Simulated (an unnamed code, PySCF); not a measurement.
C₂H₂BF₂N, SMILES FB1C=N[C@H]1F. Atoms are numbered in the order given.

```xyz
8

F      2.0390    -0.1918    -0.0670
B      0.8076     0.1589     0.2183
C     -0.0490     1.4182    -0.0335
N     -1.0483     0.6580    -0.3645
C     -0.5790    -0.6172     0.2418
F     -0.7508    -1.6918    -0.5642
H     -0.0482     2.5026    -0.1888
H     -1.1170    -0.7845     1.1877
```
Charge 0, spin multiplicity 1.

Geometry: PBE0-D3(BJ)/def2-SVP. The structure was generated by enumeration; whether it is a known compound was not checked.

Two levels are set side by side: PBE-D3(BJ)/def2-SVP (unnamed code) and PBE0-D3(BJ)/def2-SVP (unnamed code). Each level has its own optimised geometry; the coordinates shown are those of the second. Frequencies come from the Hessian of PySCF at each geometry. Differences are taken from unrounded values.

```csv
quantity,PBE0-D3(BJ)
mean bond length (Å),1.348
bond F1–B2 (Å),1.312
bond B2–C3 (Å),1.544
bond B2–C5 (Å),1.589
bond C3–N4 (Å),1.298
bond N4–C5 (Å),1.488
bond C5–F6 (Å),1.354
bond C3–H7 (Å),1.096
bond C5–H8 (Å),1.101
highest harmonic wavenumber (cm⁻¹),3207
mean harmonic wavenumber (cm⁻¹),1152
zero-point energy (kcal/mol),29.64
```

**Question.** What does PBE-D3(BJ) give, and how far is it from PBE0-D3(BJ)? (Estimate from the structure and the level; the computed values follow.)

**Answer.** 
```json
[
 {"quantity": "mean bond length (Å)", "PBE-D3(BJ)": "1.360", "PBE-D3(BJ) minus PBE0-D3(BJ)": "0.012"},
 {"quantity": "bond F1–B2 (Å)", "PBE-D3(BJ)": "1.326", "PBE-D3(BJ) minus PBE0-D3(BJ)": "0.014"},
 {"quantity": "bond B2–C3 (Å)", "PBE-D3(BJ)": "1.550", "PBE-D3(BJ) minus PBE0-D3(BJ)": "0.006"},
 {"quantity": "bond B2–C5 (Å)", "PBE-D3(BJ)": "1.597", "PBE-D3(BJ) minus PBE0-D3(BJ)": "0.008"},
 {"quantity": "bond C3–N4 (Å)", "PBE-D3(BJ)": "1.313", "PBE-D3(BJ) minus PBE0-D3(BJ)": "0.015"},
 {"quantity": "bond N4–C5 (Å)", "PBE-D3(BJ)": "1.509", "PBE-D3(BJ) minus PBE0-D3(BJ)": "0.021"},
 {"quantity": "bond C5–F6 (Å)", "PBE-D3(BJ)": "1.368", "PBE-D3(BJ) minus PBE0-D3(BJ)": "0.013"},
 {"quantity": "bond C3–H7 (Å)", "PBE-D3(BJ)": "1.104", "PBE-D3(BJ) minus PBE0-D3(BJ)": "0.008"},
 {"quantity": "bond C5–H8 (Å)", "PBE-D3(BJ)": "1.110", "PBE-D3(BJ) minus PBE0-D3(BJ)": "0.009"},
 {"quantity": "highest harmonic wavenumber (cm⁻¹)", "PBE-D3(BJ)": "3109", "PBE-D3(BJ) minus PBE0-D3(BJ)": "-99"},
 {"quantity": "mean harmonic wavenumber (cm⁻¹)", "PBE-D3(BJ)": "1103", "PBE-D3(BJ) minus PBE0-D3(BJ)": "-49"},
 {"quantity": "zero-point energy (kcal/mol)", "PBE-D3(BJ)": "28.38", "PBE-D3(BJ) minus PBE0-D3(BJ)": "-1.26"}
]
```

Exact exchange shortens and stiffens bonds; PBE has none. Differences between two approximate levels are no errors against the true value.
